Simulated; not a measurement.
The same path of ClGeH3 + H2 (7 atoms, charge 0, multiplicity 1) was run twice with different band settings. Lost on the way: Ge1–Cl2, H6–H7. Made: Ge1–H6, Cl2–H7.

Method: RKS revPBE-D4/def2-SVP.

Relaxed end points:

```xyz
7
Properties=species:S:1:pos:R:3
Ge 0.495 0.000 -0.116
Cl 0.433 0.000 2.075
H 1.988 0.000 -0.529
H -0.229 1.282 -0.597
H -0.229 -1.282 -0.597
H -3.190 0.000 1.273
H -2.521 0.000 1.648
```

```xyz
7
Properties=species:S:1:pos:R:3
Ge -0.326 0.000 -0.562
Cl -0.348 0.000 3.463
H 0.932 0.000 0.336
H -0.351 1.269 -1.451
H -0.351 -1.269 -1.451
H -1.599 0.000 0.332
H -1.209 0.000 2.492
```

Common settings: movable images 9; climbing image yes; spring 5.0 eV/Å²; optimiser quadratic models (default); start path through a guess of the saddle point; iteration limit 60; end points relaxed.

| run | force threshold |
| --- | --- |
| 1 | 0.05 eV/Å |
| 2 | 0.5 eV/Å |

Task: What does each run give, and how far can it be trusted?

Result: Run 1: converged after 10 iterations, highest image 2.041 eV above the first end. A vibrational analysis at the climbing image gives 2 clearly imaginary modes (1042i, 112i cm⁻¹): a point of higher order. A lower path may pass nearby, or the ends, which weren't checked, may share the extra mode.
Run 2: converged after 5 iterations, highest image 2.013 eV above the first end. The threshold of 0.5 eV/Å is loose, so the images may lie well off the minimum-energy path. The order of the point at the top wasn't checked.
The orbitals stay closed-shell, which can raise the energy where a bond breaks towards radicals; this wasn't checked here.

Wall times: revPBE-D4/def2-SVP relaxation (2 runs, 7 atoms), 14 to 27 s each; revPBE-D4/def2-SVP vibrational analysis, 42 s; revPBE-D4/def2-SVP path search (2 runs, 7 atoms), 1.9 to 2.9 min each. They ran on one thread of Intel Xeon Platinum 8259CL (Skylake/Cascade Lake). The times give a sense of scale, and aren't a controlled comparison. The hosts were shared, and the program was a development build.
